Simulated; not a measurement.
All-electron atom: the thorium ion Th2+ in [Hg] 5f1 6p5 6d1 6f1 (not the ground configuration). All-electron calculation, scalar-relativistic Kohn-Sham, PBE, spin-polarised, spherical densities, finite nucleus; open shells are filled with parallel spins first (spin-orbit coupling, left out, can overturn this in heavy ions); Fermi nuclear charge, rms radius 5.7848 fm. Program: a radial shooting solver on a logarithmic mesh with Libxc functionals.

Local quantities along the radius. ELF = 1/(1 + alpha^2) is the electron localisation function; alpha = (tau - tau_W)/tau_unif compares the Pauli kinetic energy density with that of the uniform gas (summed over spins). tau is taken from the large components.

```
   r/bohr * ELF (the largest magnitude, 0.999, reaches the edge; | marks zero)
 0.001782 |                                                      *
 0.002091 |                                                      *
 0.002474 |                                                      *
 0.002926 |                                                      *
 0.003434 |                                                      *
 0.004062 |                                                      *
 0.004805 |                                                      *
 0.005639 |                                                     *
  0.00667 |                                                     *
 0.007891 |                                                    *
  0.00926 |                                                 *
  0.01095 |                                            *
  0.01296 |                                   *
  0.01521 |                         *
  0.01799 |                   *
  0.02128 |                  *
  0.02497 |                      *
  0.02954 |                              *
  0.03494 |                                     *
    0.041 |                                        *
  0.04851 |                                      *
  0.05738 |                               *
  0.06733 |                      *
  0.07965 |                  *
  0.09422 |                         *
   0.1106 |                                  *
   0.1308 |                                      *
   0.1547 |                                 *
   0.1816 |                     *
   0.2148 |                *
   0.2541 |                          *
   0.2982 |                                    *
   0.3527 |                                      *
   0.4172 |                               *
   0.4896 |                   *
   0.5792 |                  *
   0.6852 |                             *
   0.8041 |                                   *
   0.9512 |                               *
    1.125 |                     *
     1.32 |                   *
    1.562 |                          *
    1.848 |                                 *
    2.168 |                               *
    2.565 |                    *
    3.034 |      *
    3.561 | *
    4.212 |*
    4.982 |*
    5.847 |*
    6.917 |*
    8.182 |*
    9.601 *
    11.36 *
    13.44 *
    15.77 *
```

On this mesh the ELF has minima near r = 0.021, 0.080, 0.21, 0.58, 1.3 bohr, which separate the shells, and maxima near 0.041 (0.74), 0.13 (0.71), 0.35 (0.71), 0.80 (0.66), 1.8 (0.62).

Self-consistent cycle (total energy in hartree, residual of the potential): 1: -26418.47236, 2e+01; 2: -26429.99682, 9e+00; 3: -26431.97970, 1e+00; 4: -26431.67341, 2e-01; 5: -26431.68360, 6e-02; 6: -26431.69239, 4e-02; 7: -26431.69269, 2e-03; 8: -26431.69271, 3e-04; 9: -26431.69271, 3e-04; 10: -26431.69271, 1e-04; 11: -26431.69271, 5e-06; 12: -26431.69271, 1e-06; 13: -26431.69271, 9e-08; 14: -26431.69271, 3e-08; 15: -26431.69271, 1e-08.

The calculation behind this needed 0.39 s on one thread (processor not recorded).
